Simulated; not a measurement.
Results of a calculation; reference values are marked as such.
All-electron atom: Rh XXV in [Ar] 3d3.

Code: a radial shooting solver on a logarithmic mesh with Libxc functionals. Model: scalar-relativistic Kohn-Sham, RPBE, spin-unpolarised, spherical densities, finite nucleus; Fermi nuclear charge, rms radius 4.4945 fm.

Energy parts (hartree):
part                       energy
total                 -4434.32666
kinetic                4605.17690
electron-nucleus      -9914.10359
Hartree                 980.48528
exchange-correlation   -105.88526

Orbitals (lengths in bohr, moments of r in powers of bohr; r(90%) holds 90 % of the orbital's charge):
orbital  occ.  eigenvalue (hartree)  r(90%)      <r>
1s          2             -883.0769  0.0585  0.03263
2s          2             -158.6370   0.218   0.1411
2p          6             -146.0752   0.200   0.1229
3s          2             -52.72345   0.529   0.3628
3p          6             -48.61713   0.529   0.3558
3d          3             -42.70593   0.496   0.3215
4s          0             -25.53522    1.02   0.7219
4p          0             -23.93891    1.04   0.7307

The highest occupied level is 3d at -1162.1 eV. Summed over all electrons, <r^2> = 1.697 bohr^2, which gives a Langevin (diamagnetic) susceptibility term of -1.34 x 10^-6 cm^3/mol. For comparison, the ionisation energy in NIST's Atomic Spectra Database is 1202 eV (theoretical). In exact Kohn-Sham theory the highest level is minus the ionisation energy, but local and semilocal functionals leave it too shallow, through self-interaction and a potential that decays too fast; potentials with the right tail come closer. The density falls to 0.001 e/bohr^3 at r = 1.05 bohr. The electron density at the nucleus is 1.24e+05 e/bohr^3 (large components only).

Beside tabulated values, note that spin-unpolarised runs miss the spin-polarisation part of the exchange energy of open shells.

Cost: the calculation behind this needed 0.1 s of wall time on one thread of Arm Neoverse N1. The host was shared with other jobs, which can slow a run.
